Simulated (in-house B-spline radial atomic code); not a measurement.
Ionisation energies along the 23-electron series, configuration [Ar] 3d5, as differences of self-consistent energies. NIST's values go from ground level to ground level; the uncertainty of those that are theory runs from under 0.1 % in few-electron ions to several per cent in heavy many-electron ones. Computed with an all-electron radial atomic-structure program (B-spline basis): non-relativistic Hartree-Fock, average of the configuration, point nuclei.

This level leaves out relativity, spin-orbit splitting included, which matters for heavy ions.

| ion | configuration after | ionisation energy (eV) | IE/(q+1)² (eV) | -ε less Coulomb ΔSCF (eV) | tabulated value (eV) | tabulated kind | computed minus tabulated (eV) |
| --- | --- | --- | --- | --- | --- | --- | --- |
| Re52+ | [Ar] 3d4 | 4898.7 | 1.7439 | 2.6817 | 4877 | tabulated theory | 22 |
| Os53+ | [Ar] 3d4 | 5073.6 | 1.7399 | 2.6833 | 5052 | tabulated theory | 22 |
| Ir54+ | [Ar] 3d4 | 5251.5 | 1.736 | 2.6848 | 5229 | tabulated theory | 23 |
| Pt55+ | [Ar] 3d4 | ? | ? | ? | ? | tabulated theory | ? |
| Au56+ | [Ar] 3d4 | ? | ? | ? | ? | tabulated theory | ? |
| Hg57+ | [Ar] 3d4 | 5803.5 | 1.7252 | 2.6893 | 5780 | tabulated theory | 23 |
| Tl58+ | [Ar] 3d4 | 5993.5 | 1.7218 | 2.6906 | 5969 | tabulated theory | 25 |
| Pb59+ | [Ar] 3d4 | 6186.6 | 1.7185 | 2.692 | 6162 | tabulated theory | 25 |
| Bi60+ | [Ar] 3d4 | 6382.7 | 1.7153 | 2.6933 | 6358 | tabulated theory | 25 |
| Po61+ | [Ar] 3d4 | 6581.8 | 1.7122 | 2.6946 | 6557 | tabulated theory | 25 |
| At62+ | [Ar] 3d4 | 6783.9 | 1.7092 | 2.6958 | 6759 | tabulated theory | 25 |
| Rn63+ | [Ar] 3d4 | 6989.1 | 1.7063 | 2.6971 | 6964 | tabulated theory | 25 |
| Fr64+ | [Ar] 3d4 | ? | ? | ? | ? | tabulated theory | ? |
| Ra65+ | [Ar] 3d4 | 7408.5 | 1.7008 | 2.6994 | 7380 | tabulated theory | 29 |
| Ac66+ | [Ar] 3d4 | 7622.8 | 1.6981 | 2.7005 | 7600 | tabulated theory | 23 |
| Th67+ | [Ar] 3d4 | 7840.0 | 1.6955 | 2.7016 | 7810 | tabulated theory | 30 |

**Question.** Fill in the row of Pt55+.

**Answer.** ionisation energy (eV): 5432.5; IE/(q+1)² (eV): 1.7323; -ε less Coulomb ΔSCF (eV): 2.6864; tabulated value (eV): 5410; computed minus tabulated (eV): 22.

**Question.** Fill in the row of Au56+.

**Answer.** ionisation energy (eV): 5616.5; IE/(q+1)² (eV): 1.7287; -ε less Coulomb ΔSCF (eV): 2.6878; tabulated value (eV): 5594; computed minus tabulated (eV): 22.

**Question.** Fill in the row of Fr64+.

**Answer.** ionisation energy (eV): 7197.3; IE/(q+1)² (eV): 1.7035; -ε less Coulomb ΔSCF (eV): 2.6982; tabulated value (eV): 7172; computed minus tabulated (eV): 25.

Cost: 32 timed runs behind this took 0.03 to 0.17 s of wall time each (median 0.05 s), on one thread (processor not recorded).
